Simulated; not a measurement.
Input (B3LYP-D3(BJ)/def2-TZVP):

Input:
```yaml
crystal:
  periodic: [false, false, false]
  atoms:
    - {symbol: Ga, position_ang: [-0.00000000, -0.00000000, -0.80876693]}
    - {symbol: P, position_ang: [0.00000000, 0.00000000, 1.67145166]}
basis:
  gaussian:
    orbitals: def2-TZVP
hamiltonian:
  xc: b3lyp
  dispersion: d3bj
magnetization: {spin_polarized: true, initial_magnetization: 2}
phonons: {temperatures: {t_min: 298.15, t_max: 298.15, t_step: 100}}
```

Output:

```
Functional definition: B3LYP
integrals: 0.03 GiB planned
573 factors; integrals over basis functions are off by at most 3.6e-4 eV
mean field: 0.36 GiB planned
mean field evaluation 1: about -61664.3852 eV, gradient 2.0e1 eV
mean field evaluation 2: about -61639.5554 eV, gradient 5.6e1 eV
mean field evaluation 4: about -61666.5628 eV, gradient 4.5e0 eV
mean field evaluation 8: about -61666.7471 eV, gradient 8.3e-2 eV
mean field evaluation 16: about -61666.7472 eV, gradient 3.6e-5 eV
mean field evaluation 32: about -61667.0069 eV, gradient 1.0e-4 eV
mean field -61667.00685819 eV, -2266.2207026398 hartree, gradient 5.0e-6 eV, S^2 2.005764; 4 other end points of the search recorded, 0 dependent functions left out
the calculation of the forces begins
reference -61667.00703097 eV, -2266.2207089894 hartree; 24, 22 occupied and 61, 63 virtual orbitals, 573 factors
these checks for a lower state are left out or cut short: stability, starts, cluster_reference, orbital_swaps, neighbouring_geometries, increment
integrals: 0.03 GiB planned
573 factors; integrals over basis functions are off by at most 3.6e-4 eV
mean field: 0.36 GiB planned
mean field -61667.00685819 eV, -2266.2207026400 hartree, gradient 1.4e-6 eV, S^2 2.005764; 0 other end points of the search recorded, 0 dependent functions left out
the calculation of the forces begins
reference -61667.00703097 eV, -2266.2207089896 hartree; 24, 22 occupied and 61, 63 virtual orbitals, 573 factors
these checks for a lower state are left out or cut short: stability, starts, cluster_reference, orbital_swaps, neighbouring_geometries, increment
integrals: 0.03 GiB planned
573 factors; integrals over basis functions are off by at most 3.6e-4 eV
mean field: 0.36 GiB planned
mean field evaluation 64: about -61667.0069 eV, gradient 1.5e-5 eV
mean field -61667.00685819 eV, -2266.2207026400 hartree, gradient 1.4e-6 eV, S^2 2.005764; 0 other end points of the search recorded, 0 dependent functions left out
the calculation of the forces begins
reference -61667.00703097 eV, -2266.2207089896 hartree; 24, 22 occupied and 61, 63 virtual orbitals, 573 factors
these checks for a lower state are left out or cut short: stability, starts, cluster_reference, orbital_swaps, neighbouring_geometries, increment
integrals: 0.03 GiB planned
573 factors; integrals over basis functions are off by at most 3.6e-4 eV
mean field: 0.36 GiB planned
mean field -61667.00685819 eV, -2266.2207026400 hartree, gradient 1.4e-6 eV, S^2 2.005764; 0 other end points of the search recorded, 0 dependent functions left out
the calculation of the forces begins
reference -61667.00703097 eV, -2266.2207089896 hartree; 24, 22 occupied and 61, 63 virtual orbitals, 573 factors
these checks for a lower state are left out or cut short: stability, starts, cluster_reference, orbital_swaps, neighbouring_geometries, increment
integrals: 0.03 GiB planned
573 factors; integrals over basis functions are off by at most 3.6e-4 eV
mean field: 0.36 GiB planned
mean field -61667.00685819 eV, -2266.2207026400 hartree, gradient 1.4e-6 eV, S^2 2.005764; 0 other end points of the search recorded, 0 dependent functions left out
the calculation of the forces begins
reference -61667.00703097 eV, -2266.2207089896 hartree; 24, 22 occupied and 61, 63 virtual orbitals, 573 factors
these checks for a lower state are left out or cut short: stability, starts, cluster_reference, orbital_swaps, neighbouring_geometries, increment
integrals: 0.03 GiB planned
573 factors; integrals over basis functions are off by at most 3.6e-4 eV
mean field: 0.36 GiB planned
mean field -61667.00682738 eV, -2266.2207015076 hartree, gradient 9.6e-7 eV, S^2 2.005753; 0 other end points of the search recorded, 0 dependent functions left out
the calculation of the forces begins
reference -61667.00700013 eV, -2266.2207078560 hartree; 24, 22 occupied and 61, 63 virtual orbitals, 573 factors
these checks for a lower state are left out or cut short: stability, starts, cluster_reference, orbital_swaps, neighbouring_geometries, increment
integrals: 0.03 GiB planned
573 factors; integrals over basis functions are off by at most 3.6e-4 eV
mean field: 0.36 GiB planned
mean field evaluation 96: about -61667.0068 eV, gradient 1.3e-6 eV
mean field -61667.00684967 eV, -2266.2207023267 hartree, gradient 1.3e-6 eV, S^2 2.005775; 0 other end points of the search recorded, 0 dependent functions left out
the calculation of the forces begins
reference -61667.00702248 eV, -2266.2207086776 hartree; 24, 22 occupied and 61, 63 virtual orbitals, 573 factors
these checks for a lower state are left out or cut short: stability, starts, cluster_reference, orbital_swaps, neighbouring_geometries, increment
integrals: 0.03 GiB planned
573 factors; integrals over basis functions are off by at most 3.6e-4 eV
mean field: 0.36 GiB planned
mean field -61667.00685819 eV, -2266.2207026400 hartree, gradient 1.4e-6 eV, S^2 2.005764; 0 other end points of the search recorded, 0 dependent functions left out
the calculation of the forces begins
reference -61667.00703097 eV, -2266.2207089896 hartree; 24, 22 occupied and 61, 63 virtual orbitals, 573 factors
these checks for a lower state are left out or cut short: stability, starts, cluster_reference, orbital_swaps, neighbouring_geometries, increment
integrals: 0.03 GiB planned
573 factors; integrals over basis functions are off by at most 3.6e-4 eV
mean field: 0.36 GiB planned
mean field -61667.00685819 eV, -2266.2207026400 hartree, gradient 1.4e-6 eV, S^2 2.005764; 0 other end points of the search recorded, 0 dependent functions left out
the calculation of the forces begins
reference -61667.00703097 eV, -2266.2207089896 hartree; 24, 22 occupied and 61, 63 virtual orbitals, 573 factors
these checks for a lower state are left out or cut short: stability, starts, cluster_reference, orbital_swaps, neighbouring_geometries, increment
integrals: 0.03 GiB planned
573 factors; integrals over basis functions are off by at most 3.6e-4 eV
mean field: 0.36 GiB planned
mean field -61667.00685819 eV, -2266.2207026400 hartree, gradient 1.4e-6 eV, S^2 2.005764; 0 other end points of the search recorded, 0 dependent functions left out
the calculation of the forces begins
reference -61667.00703097 eV, -2266.2207089896 hartree; 24, 22 occupied and 61, 63 virtual orbitals, 573 factors
these checks for a lower state are left out or cut short: stability, starts, cluster_reference, orbital_swaps, neighbouring_geometries, increment
integrals: 0.03 GiB planned
573 factors; integrals over basis functions are off by at most 3.6e-4 eV
mean field: 0.36 GiB planned
mean field -61667.00685819 eV, -2266.2207026400 hartree, gradient 1.4e-6 eV, S^2 2.005764; 0 other end points of the search recorded, 0 dependent functions left out
the calculation of the forces begins
reference -61667.00703097 eV, -2266.2207089896 hartree; 24, 22 occupied and 61, 63 virtual orbitals, 573 factors
these checks for a lower state are left out or cut short: stability, starts, cluster_reference, orbital_swaps, neighbouring_geometries, increment
integrals: 0.03 GiB planned
573 factors; integrals over basis functions are off by at most 3.6e-4 eV
mean field: 0.36 GiB planned
mean field evaluation 128: about -61667.0068 eV, gradient 7.0e-5 eV
mean field -61667.00684967 eV, -2266.2207023267 hartree, gradient 1.3e-6 eV, S^2 2.005775; 0 other end points of the search recorded, 0 dependent functions left out
the calculation of the forces begins
reference -61667.00702248 eV, -2266.2207086776 hartree; 24, 22 occupied and 61, 63 virtual orbitals, 573 factors
these checks for a lower state are left out or cut short: stability, starts, cluster_reference, orbital_swaps, neighbouring_geometries, increment
integrals: 0.03 GiB planned
573 factors; integrals over basis functions are off by at most 3.6e-4 eV
mean field: 0.36 GiB planned
mean field -61667.00682738 eV, -2266.2207015076 hartree, gradient 9.6e-7 eV, S^2 2.005753; 0 other end points of the search recorded, 0 dependent functions left out
the calculation of the forces begins
reference -61667.00700013 eV, -2266.2207078560 hartree; 24, 22 occupied and 61, 63 virtual orbitals, 573 factors
Total energy: -61667.10490098 eV, -2266.2243056458 hartree
Atom 0 at    -0.000000    -0.000000    -0.808767 Å, force     0.000000     0.000000    -0.000169 eV/Å
Atom 1 at     0.000000     0.000000     1.671452 Å, force    -0.000000     0.000000     0.000169 eV/Å
Dipole moment:     0.000000    -0.000000    -0.315732 e Å
Vibrations: 282.70 cm⁻¹, zero-point energy 0.017525 eV
```
